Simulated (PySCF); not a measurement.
PySCF job for CH3, SMILES [CH3+], charge +1, PBE/def2-TZVPD. Geometry: ωB97X-D3(BJ)/def2-TZVPD.

```python
import numpy as np
from pyscf import gto, scf, dft, lo
from pyscf.data import radii
from pyscf.prop.polarizability import rks as pol

mol = gto.M(
    atom='''
    C     0.00000000    0.00000000    0.00000000
    H     1.09344105    0.00000000    0.00000000
    H    -0.54672053    0.94694773    0.00000000
    H    -0.54672053   -0.94694773    0.00000000
    ''',
    basis='def2-TZVPD',
    charge=1,
    spin=0,
    symmetry=True,
    max_memory=1600,
    verbose=4,
)
mf = dft.RKS(mol, xc='pbe').density_fit(auxbasis='def2-universal-jkfit')
mf.grids.level = 3
mf.conv_tol = 1e-10
mf.max_cycle = 100
mf.kernel()
mf.analyze()

dm = mf.make_rdm1()
dma, dmb = (dm[0], dm[1]) if dm.ndim == 3 else (dm / 2, dm / 2)
S, Zs, sl = mol.intor('int1e_ovlp'), mol.atom_charges(), mol.aoslice_by_atom()[:, 2:]
def atom_sum(d, blocks=sl):
    return np.array([d[p0:p1].sum() for p0, p1 in blocks])
pop = {'Mulliken': (atom_sum(np.diag(dma @ S)), atom_sum(np.diag(dmb @ S)))}
for name, c in (('lowdin', lo.orth_ao(mol, 'lowdin', pre_orth_ao=None)), ('meta_lowdin', lo.orth_ao(mol, 'meta_lowdin'))):
    c = S @ c
    pop[name] = (atom_sum(np.diag(c.T @ dma @ c)), atom_sum(np.diag(c.T @ dmb @ c)))
orbo = mf.mo_coeff[:, mf.mo_occ > 0]
c = S @ lo.vec_lowdin(lo.iao.iao(mol, orbo), S)
ref = lo.iao.reference_mol(mol).aoslice_by_atom()[:, 2:]
pop['IAO'] = (atom_sum(np.diag(c.T @ dma @ c), ref), atom_sum(np.diag(c.T @ dmb @ c), ref))
for name, (a, b) in pop.items():
    print(name, 'charges', (Zs - a - b).round(4), 'spin', (a - b).round(4))
PS, RS = (dma + dmb) @ S, (dma - dmb) @ S
mayer = np.array([[(PS[a:b, c:d] * PS[c:d, a:b].T + RS[a:b, c:d] * RS[c:d, a:b].T).sum() for c, d in sl] for a, b in sl])
c = S @ lo.orth_ao(mol, 'lowdin', pre_orth_ao=None)
wa, wb = c.T @ dma @ c, c.T @ dmb @ c
wiberg = np.array([[2 * (wa[a:b, e:f]**2 + wb[a:b, e:f]**2).sum() for e, f in sl] for a, b in sl])
for i in range(mol.natm):
    for j in range(i):
        if max(mayer[i, j], wiberg[i, j]) > 0.1:
            print(f'bond order {mol.atom_symbol(j)}{j + 1}-{mol.atom_symbol(i)}{i + 1}: Mayer {mayer[i, j]:.3f}, Wiberg (Lowdin) {wiberg[i, j]:.3f}')
# multipoles about the centre of nuclear charge
Zn = np.array([gto.charge(mol.atom_pure_symbol(i)) for i in range(mol.natm)])
O = Zn @ mol.atom_coords() / Zn.sum()
R = mol.atom_coords() - O
with mol.with_common_orig(O):
    r, rr = mol.intor('int1e_r'), mol.intor('int1e_rr').reshape(3, 3, mol.nao, mol.nao)
dip = (Zs @ R - np.einsum('xij,ij->x', r, dma + dmb)) * 2.541746473
q2 = np.einsum('a,ax,ay->xy', Zs, R, R) - np.einsum('xyij,ij->xy', rr, dma + dmb)
quad = (1.5 * q2 - 0.5 * np.trace(q2) * np.eye(3)) * 1.3450342
print('dipole / D', dip.round(4), 'traceless quadrupole (Buckingham) / D A', quad.round(4))
# charges fitted to the electrostatic potential on shells of 1.4 to 2.0 van der Waals radii
rv = radii.VDW[Zn]
leb = dft.LebedevGrid.MakeAngularGrid(50)[:, :3]
pts = np.vstack([p for s in (1.4, 1.6, 1.8, 2.0) for i in range(mol.natm) for p in [mol.atom_coord(i) + s * rv[i] * leb]
                 for p in [p[(np.linalg.norm(p[:, None] - mol.atom_coords(), axis=2) >= s * rv - 1e-6).all(1)]]])
A = 1 / np.linalg.norm(pts[:, None] - mol.atom_coords(), axis=2)
V = A @ Zs - np.hstack([np.einsum('gij,ij->g', mol.intor('int1e_grids', grids=p), dma + dmb) for p in np.array_split(pts, 40)])
n = mol.natm
esp = np.linalg.solve(np.block([[A.T @ A, np.ones((n, 1))], [np.ones((1, n)), np.zeros((1, 1))]]), np.r_[A.T @ V, mol.charge])[:n]
print('ESP charges', esp.round(4))
p = pol.Polarizability(mf)
p.max_cycle_cphf = 60
try:
    alpha = p.polarizability()
except RuntimeError as err:
    print('polarisability failed:', err)
```

Log of the run:

```
PySCF version 2.14.0

[INPUT] verbose = 4
[INPUT] num. atoms = 4
[INPUT] num. electrons = 8
[INPUT] charge = 1
[INPUT] spin (= nelec alpha-beta = 2S) = 0
[INPUT] symmetry True subgroup None
[INPUT] Mole.unit = angstrom
[INPUT] Symbol           X                Y                Z      unit          X                Y                Z       unit  Magmom
[INPUT]  1 C      0.000000000000   0.000000000000   0.000000000000 AA    0.000000000000   0.000000000000   0.000000000000 Bohr   0.0
[INPUT]  2 H      1.093441050000   0.000000000000   0.000000000000 AA    2.066304117857   0.000000000000   0.000000000000 Bohr   0.0
[INPUT]  3 H     -0.546720530000   0.946947730000   0.000000000000 AA   -1.033152068377   1.789471863979   0.000000000000 Bohr   0.0
[INPUT]  4 H     -0.546720530000  -0.946947730000   0.000000000000 AA   -1.033152068377  -1.789471863979   0.000000000000 Bohr   0.0

nuclear repulsion = 9.5494417177287
point group symmetry = D3h, use subgroup C2v
symmetry origin: [-2.09969568e-09  0.00000000e+00  0.00000000e+00]
symmetry axis x: [0. 1. 0.]
symmetry axis y: [0. 0. 1.]
symmetry axis z: [1. 0. 0.]
num. orbitals of irrep A1 = 29
num. orbitals of irrep A2 = 6
num. orbitals of irrep B1 = 17
num. orbitals of irrep B2 = 12
number of shells = 28
number of NR pGTOs = 85
number of NR cGTOs = 64
basis = def2-TZVPD
ecp = {}


[settings echo left out]
init E= -39.6037126588225
HOMO (B1) = -0.432625557799355  LUMO (B2) = -0.214306764222522  gap/eV = 5.94076
cycle= 1 E= -39.4088428115368  delta_E= 0.195  |g|= 0.195  |ddm|= 1.12
HOMO (B1) = -0.777413861172057  LUMO (B2) = -0.584134026911232  gap/eV = 5.25941
cycle= 2 E= -39.4095808149811  delta_E= -0.000738  |g|= 0.213  |ddm|= 0.28
HOMO (B1) = -0.73827358870879  LUMO (B2) = -0.535778052103412  gap/eV = 5.51018
cycle= 3 E= -39.420969401133  delta_E= -0.0114  |g|= 0.00534  |ddm|= 0.129
HOMO (B1) = -0.733812635505321  LUMO (B2) = -0.532011872525092  gap/eV = 5.49128
cycle= 4 E= -39.4209786254669  delta_E= -9.22e-06  |g|= 0.000559  |ddm|= 0.00538
HOMO (B1) = -0.734144442835817  LUMO (B2) = -0.532255060569747  gap/eV = 5.49369
cycle= 5 E= -39.4209787244666  delta_E= -9.9e-08  |g|= 1.13e-05  |ddm|= 0.000665
HOMO (B1) = -0.734139008452243  LUMO (B2) = -0.532252491167817  gap/eV = 5.49361
cycle= 6 E= -39.4209787244986  delta_E= -3.2e-11  |g|= 1.85e-06  |ddm|= 2.81e-05
HOMO (B1) = -0.734138488281399  LUMO (B2) = -0.532251693628997  gap/eV = 5.49362
Extra cycle  E= -39.4209787244986  delta_E= 7.11e-15  |g|= 1.95e-06  |ddm|= 2.38e-06
converged SCF energy = -39.4209787244986
**** SCF Summaries ****
Total Energy =                         -39.420978724498553
Nuclear Repulsion Energy =               9.549441717728696
One-electron Energy =                  -67.972545456848508
Two-electron Energy =                   19.002125014621253
Two-electron Coulomb Energy =           25.102946914047806
DFT Exchange-Correlation Energy =       -6.100821899426552
HOMO-LUMO gap [eV] =                     5.493619501626974
Wave-function symmetry = A1
occupancy for each irrep:     A1   A2   B1   B2
                               3    0    1    0
**** MO energy ****
MO #1 (A1 #1), energy= -10.3466188261985 occ= 2
MO #2 (A1 #2), energy= -0.981342135085036 occ= 2
MO #3 (A1 #3), energy= -0.734138648815637 occ= 2
MO #4 (B1 #1), energy= -0.734138488281399 occ= 2
MO #5 (B2 #1), energy= -0.532251693628997 occ= 0
MO #6 (A1 #4), energy= -0.224047297840304 occ= 0
MO #7 (B1 #2), energy= -0.164628842255617 occ= 0
MO #8 (A1 #5), energy= -0.16462835236781 occ= 0
MO #9 (B1 #3), energy= -0.110775111019295 occ= 0
MO #10 (A1 #6), energy= -0.110774625994755 occ= 0
MO #11 (A1 #7), energy= -0.106945743964032 occ= 0
MO #12 (B2 #2), energy= -0.0773049804077669 occ= 0
MO #13 (A2 #1), energy= -0.0610686508911053 occ= 0
MO #14 (B2 #3), energy= -0.0610680259002986 occ= 0
MO #15 (A1 #8), energy= 0.0178161538457751 occ= 0
MO #16 (B1 #4), energy= 0.0508354869081885 occ= 0
MO #17 (A1 #9), energy= 0.0508360549912048 occ= 0
MO #18 (B1 #5), energy= 0.0828649945325468 occ= 0
MO #19 (A1 #10), energy= 0.0931662532668405 occ= 0
MO #20 (A2 #2), energy= 0.117708870667342 occ= 0
MO #21 (B2 #4), energy= 0.117710678319171 occ= 0
MO #22 (A1 #11), energy= 0.169159287705811 occ= 0
MO #23 (B2 #5), energy= 0.173045423966927 occ= 0
MO #24 (A1 #12), energy= 0.187653037503842 occ= 0
MO #25 (B1 #6), energy= 0.187653076090551 occ= 0
MO #26 (A1 #13), energy= 0.224106212885079 occ= 0
MO #27 (B1 #7), energy= 0.22410632010269 occ= 0
MO #28 (A1 #14), energy= 0.409803868686073 occ= 0
MO #29 (B1 #8), energy= 0.415822698225484 occ= 0
MO #30 (A1 #15), energy= 0.415822995207563 occ= 0
MO #31 (A2 #3), energy= 0.443396264404042 occ= 0
MO #32 (B2 #6), energy= 0.443396858108436 occ= 0
MO #33 (A1 #16), energy= 0.593413588384188 occ= 0
MO #34 (B1 #9), energy= 0.593413785386725 occ= 0
MO #35 (A1 #17), energy= 0.66256811460201 occ= 0
MO #36 (B2 #7), energy= 1.02237463222772 occ= 0
MO #37 (B1 #10), energy= 1.16822063806572 occ= 0
MO #38 (A1 #18), energy= 1.25598196544043 occ= 0
MO #39 (A1 #19), energy= 1.36770590236063 occ= 0
MO #40 (B1 #11), energy= 1.3677061731086 occ= 0
MO #41 (B2 #8), energy= 1.46641175809252 occ= 0
MO #42 (A2 #4), energy= 1.50927410398919 occ= 0
MO #43 (B2 #9), energy= 1.50927410668108 occ= 0
MO #44 (B1 #12), energy= 1.78003932261462 occ= 0
MO #45 (A1 #20), energy= 1.78003935490838 occ= 0
MO #46 (A1 #21), energy= 1.80535236376645 occ= 0
MO #47 (A1 #22), energy= 2.06472158005318 occ= 0
MO #48 (B1 #13), energy= 2.06472184332561 occ= 0
MO #49 (A1 #23), energy= 2.18287976448894 occ= 0
MO #50 (B1 #14), energy= 2.18288062596961 occ= 0
MO #51 (A1 #24), energy= 2.25288493348609 occ= 0
MO #52 (B2 #10), energy= 2.60008602764684 occ= 0
MO #53 (A2 #5), energy= 2.60008617521779 occ= 0
MO #54 (B2 #11), energy= 2.70443636182983 occ= 0
MO #55 (B2 #12), energy= 2.70512523169469 occ= 0
MO #56 (A2 #6), energy= 2.70512571036343 occ= 0
MO #57 (A1 #25), energy= 2.84111983025493 occ= 0
MO #58 (B1 #15), energy= 2.84112002227962 occ= 0
MO #59 (A1 #26), energy= 3.10408226075671 occ= 0
MO #60 (B1 #16), energy= 3.19231096729177 occ= 0
MO #61 (A1 #27), energy= 3.72638197570775 occ= 0
MO #62 (B1 #17), energy= 3.72638258299563 occ= 0
MO #63 (A1 #28), energy= 4.16850812163977 occ= 0
MO #64 (A1 #29), energy= 21.3590603184724 occ= 0
 ** Mulliken pop on meta-lowdin orthogonal AOs  **
 ** Mulliken pop  **
pop of  0 C 1s            1.99986
pop of  0 C 2s            1.21990
pop of  0 C 3s            0.00574
pop of  0 C 4s            0.00112
pop of  0 C 5s            0.00002
pop of  0 C 6s            0.00007
pop of  0 C 2px           1.24648
pop of  0 C 2py           1.24648
pop of  0 C 2pz           0.00000
pop of  0 C 3px           0.00835
pop of  0 C 3py           0.00835
pop of  0 C 3pz           0.00000
pop of  0 C 4px           0.00061
pop of  0 C 4py           0.00061
pop of  0 C 4pz           0.00000
pop of  0 C 3dxy          0.00274
pop of  0 C 3dyz          0.00000
pop of  0 C 3dz^2         0.00236
pop of  0 C 3dxz          0.00000
pop of  0 C 3dx2-y2       0.00274
pop of  0 C 4dxy          0.00025
pop of  0 C 4dyz          0.00000
pop of  0 C 4dz^2         0.00000
pop of  0 C 4dxz          0.00000
pop of  0 C 4dx2-y2       0.00025
pop of  0 C 5dxy          0.00061
pop of  0 C 5dyz          0.00000
pop of  0 C 5dz^2         0.00023
pop of  0 C 5dxz          0.00000
pop of  0 C 5dx2-y2       0.00061
pop of  0 C 4f-3          0.00000
pop of  0 C 4f-2          0.00000
pop of  0 C 4f-1          0.00051
pop of  0 C 4f+0          0.00000
pop of  0 C 4f+1          0.00051
pop of  0 C 4f+2          0.00000
pop of  0 C 4f+3          0.00183
pop of  1 H 1s            0.72887
pop of  1 H 2s            0.01013
pop of  1 H 3s            0.00535
pop of  1 H 2px           0.00201
pop of  1 H 2py           0.00089
pop of  1 H 2pz           0.00000
pop of  1 H 3px           0.00046
pop of  1 H 3py           0.00220
pop of  1 H 3pz           0.00000
pop of  2 H 1s            0.72887
pop of  2 H 2s            0.01013
pop of  2 H 3s            0.00535
pop of  2 H 2px           0.00117
pop of  2 H 2py           0.00173
pop of  2 H 2pz           0.00000
pop of  2 H 3px           0.00177
pop of  2 H 3py           0.00090
pop of  2 H 3pz           0.00000
pop of  3 H 1s            0.72887
pop of  3 H 2s            0.01013
pop of  3 H 3s            0.00535
pop of  3 H 2px           0.00117
pop of  3 H 2py           0.00173
pop of  3 H 2pz           0.00000
pop of  3 H 3px           0.00177
pop of  3 H 3py           0.00090
pop of  3 H 3pz           0.00000
 [note: PySCF takes these on meta-Lowdin orbitals]
 ** Mulliken atomic charges  **
charge of    0C =      0.24973
charge of    1H =      0.25009
charge of    2H =      0.25009
charge of    3H =      0.25009

WARN: System has nonzero charge 1; the dipole moment is origin-dependent.
Location of origin: [0. 0. 0.]

Dipole moment(X, Y, Z, Debye):  0.00000, -0.00000, -0.00000
Mulliken charges [3.000e-04 3.332e-01 3.332e-01 3.332e-01] spin [0. 0. 0. 0.]
lowdin charges [0.6692 0.1103 0.1103 0.1103] spin [0. 0. 0. 0.]
meta_lowdin charges [0.2497 0.2501 0.2501 0.2501] spin [0. 0. 0. 0.]
IAO charges [0.1357 0.2881 0.2881 0.2881] spin [0. 0. 0. 0.]
bond order C1-H2: Mayer 0.876, Wiberg (Lowdin) 0.983
bond order C1-H3: Mayer 0.876, Wiberg (Lowdin) 0.983
bond order H2-H3: Mayer 0.021, Wiberg (Lowdin) 0.118
bond order C1-H4: Mayer 0.876, Wiberg (Lowdin) 0.983
bond order H2-H4: Mayer 0.021, Wiberg (Lowdin) 0.118
bond order H3-H4: Mayer 0.021, Wiberg (Lowdin) 0.118
dipole / D [ 0.  0. -0.] traceless quadrupole (Buckingham) / D A [[ 0.5198  0.     -0.    ]
 [ 0.      0.5198  0.    ]
 [-0.      0.     -1.0396]]
ESP charges [0.4484 0.186  0.1828 0.1828]
Isotropic polarizability 9.07661012515
Polarizability anisotropy 2.86645021687
```

Self-consistency was reached.
